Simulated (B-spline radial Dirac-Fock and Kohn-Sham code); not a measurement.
## Photoelectron lines of Sg⁶⁺ at 170 eV

System: the Sg⁶⁺ ion in the configuration [Rn] 5f14 (predicted ground configuration).

The run's input, task.json:

```json
{"items": [{
  "Z": 106,
  "q": 6,
  "cfg": [[1, 0, 2], [2, 0, 2], [2, 1, 6], [3, 0, 2], [3, 1, 6], [3, 2, 10], [4, 0, 2], [4, 1, 6], [4, 2, 10], [4, 3, 14], [5, 0, 2], [5, 1, 6], [5, 2, 10], [5, 3, 14], [6, 0, 2], [6, 1, 6]],
  "A": 269,
  "rrms": 5.9666,
  "do": ["binding", "quiet", "photo"],
  "hv": [36.5, 39.8, 50.8, 67.7, 68.4, 75.5, 80.2, 90.7, 104.0, 136.0, 151.0, 170.0, 228.0, 1110.0, 1290.0, 1370.0, 4210.0, 4800.0, 20400.0, 30200.0, 39700.0, 81100.0, 81800.0, 108000.0]
}]}
```

Run with: `python xray_run.py task.json out`

The computed values come from a B-spline atomic structure program: a relativistic central-field model (Hartree-Slater potential of the initial state, Latter tail, multipole expansion of the photon field, Dirac-Fock thresholds). The asymmetry parameter β is from the dipole term alone. Kinetic energies are from the vacuum level.

The last column is dσ/dΩ = σ/(4π) · [1 − (β/2) P₂(cos θ)] at θ = 0° from the beam of unpolarised light.

```
subshell  electrons  binding (eV)  kinetic (eV)  σ (kb)      β  dσ/dΩ (kb/sr)
   5f5/2          6         109.0         61.04    4240   0.51            251
   5f7/2          8         105.3         64.67    4820   0.60            269
   6p1/2          2         136.7         33.33     253   1.73           2.73
   6p3/2          4         108.3         61.73     169  -0.23           15.0
```

Branching ratios of the spin-orbit partners (statistical value in brackets): 5f 1.14 (1.33), 6p 0.67 (2.00).

At such low photon energies correlation between channels can change these cross sections by tens of per cent.

Run: 5.4 s of CPU time on 1 thread of Intel(R) Xeon(R) Platinum 8488C (shared host), peak memory 0.45 GiB.
